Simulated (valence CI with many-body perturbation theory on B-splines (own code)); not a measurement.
Results of a calculation; reference values are marked as such.
## Hyperfine factors and g values of Lr LXXXI

Level of theory: configuration interaction combined with many-body perturbation theory (CI+MBPT): five valence electrons over a frozen Dirac-Fock core [Ar], a basis of 7 s, 7 p, 8 d, 6 f, 4 g, 1 h functions for each j, with the one-electron correlation potential Σ1 (screened to all orders), the two-electron term Σ2, the three-electron term Σ3, Breit, model QED; selected single and double excitations, second order for the rest (own B-spline code, finite nucleus).

No measured spectrum was set against this ion. As an estimate, large intervals hold to a few tenths of a per cent, small ones and those within an open d or f shell to about a per cent. The list stops below the first excitations out of the core. Only levels of the ground parity were solved; by the run's estimate the other parity begins above the list, which can be wrong where configurations are misplaced.

A/g_I is the dipole constant over the nuclear g factor μ/I (μ in nuclear magnetons, uniformly magnetised nucleus), B/Q the quadrupole constant per barn. Both hold the static response of the core; the bare values leave it out. Large factors of s and p1/2 electrons are usually good to 5 to 10 %; those of open d and f shells near neutrality can be off by tens of per cent, and small factors of p3/2, d and f electrons come from cancelling terms and can be off by a factor of two or in sign, in half-filled shells by more. B is blank for J = 1/2, where it vanishes, and for nearly pure S terms. Energies count from the lowest level.

Levels are named by their leading jj configuration (3d3/2^4 stands for four electrons in 3d with j = 3/2), which in mixed levels can hold well under half, so a name can repeat and another be missing. Letters in brackets count levels of one name in rising energy.

```tsv
Level	E (× 10³ cm⁻¹)	g	A/g_I (MHz)	A/g_I bare	B/Q (MHz/b)	B/Q bare
(3d3/2^4 3d5/2) J=5/2	0.00	1.198	123000	126000	260000	258000
(3d3/2^3 3d5/2^2) J=5/2 [a]	2569.4	1.291	67400	71400	77600	76800
(3d3/2^3 3d5/2^2) J=11/2	2683.9	1.071	187000	189000	-45900	-47500
(3d3/2^3 3d5/2^2) J=7/2 [a]	2690.7	1.149	140000	142000	270000	270000
(3d3/2^3 3d5/2^2) J=3/2 [a]	2731.3	1.081	191000	193000	226000	225000
(3d3/2^3 3d5/2^2) J=9/2	2773.9	1.110	164000	167000	286000	286000
(3d3/2^3 3d5/2^2) J=5/2 [b]	2836.4	1.105	168000	171000	-32700	-32500
(3d3/2^3 3d5/2^2) J=7/2 [b]	2883.2	1.042	204000	206000	-309000	-309000
(3d3/2^3 3d5/2^2) J=1/2	2919.7	1.658	-111000	-103000		
(3d3/2^3 3d5/2^2) J=3/2 [b]	3146.2	0.803	330000	330000	-324000	-324000
```

Time and hardware: the run behind this took 2.8 min of wall time on one thread of Intel Xeon Platinum 8175M (Skylake/Cascade Lake). The host was shared with other jobs, which can slow a run.
